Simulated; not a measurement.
Reaction (germylene formation by 1,1-elimination): `B[C](F)(Cl)[GeH3]` → `BC(F)Cl` + `[GeH2]`

Calculated with an electronic-structure code (gas phase, PBE0-D4/def2-TZVP geometries, no zero-point term in ΔE). CBS: MP2 limit from def2 TZ/QZ plus the TZ coupled-cluster correction, frozen cores. For Ge outer-core shells are correlated without core-valence functions, which leaves a few kJ/mol of doubt a bond. Scalar relativity is left out up to krypton. Close contacts that the SMILES don't draw, and that count in the energies: Cl···B 2.11 Å in `B[C](F)(Cl)[GeH3]`; Cl···B 2.15 Å in `BC(F)Cl`.

| species | CCSD(T)/CBS(def2) energy (Eh) |
| --- | --- |
| `B[C](F)(Cl)[GeH3]` | -2701.49102 |
| `BC(F)Cl` | -624.18653 |
| `[GeH2]` | -2077.24753 |

Problem. Work out ΔE.

Solution. ΔE = (-624.18653) + (-2077.24753) − (-2701.49102) = 0.05696 Eh = +35.7 kcal/mol.

Largest T1 diagnostic among the species: 0.013.

The D4 term adds +3.8 kcal/mol with B3LYP and +2.0 kcal/mol with PBE0; it sums over pairs of atoms, weighted by their polarisabilities, and B3LYP, whose exchange is more repulsive, gets the larger term. From PBE to PBE0 (25 % exact exchange), in def2-TZVPP and without D4, ΔE moves by +1.5 kcal/mol. In def2-TZVPP, CCSD(T) changes the Hartree–Fock value by +11.2 kcal/mol (the triples alone add +1.9 kcal/mol) and MP2 changes it by +15.1 kcal/mol.

B3LYP here is the variant with VWN-RPA as its local correlation; programs differ in this.

Wall times of runs on species here (3 to 10 atoms): PBE0-D4/def2-TZVPP single point (3 runs), 0.55 to 4 s each; CCSD(T)/def2-TZVPP single point (3 runs), 1.2 s to 4.5 min each. They ran on 2 to 4 threads of Arm Neoverse V1 or Arm Neoverse V2 (where recorded). Some hosts were shared, so the times are rough. The program was a development build.
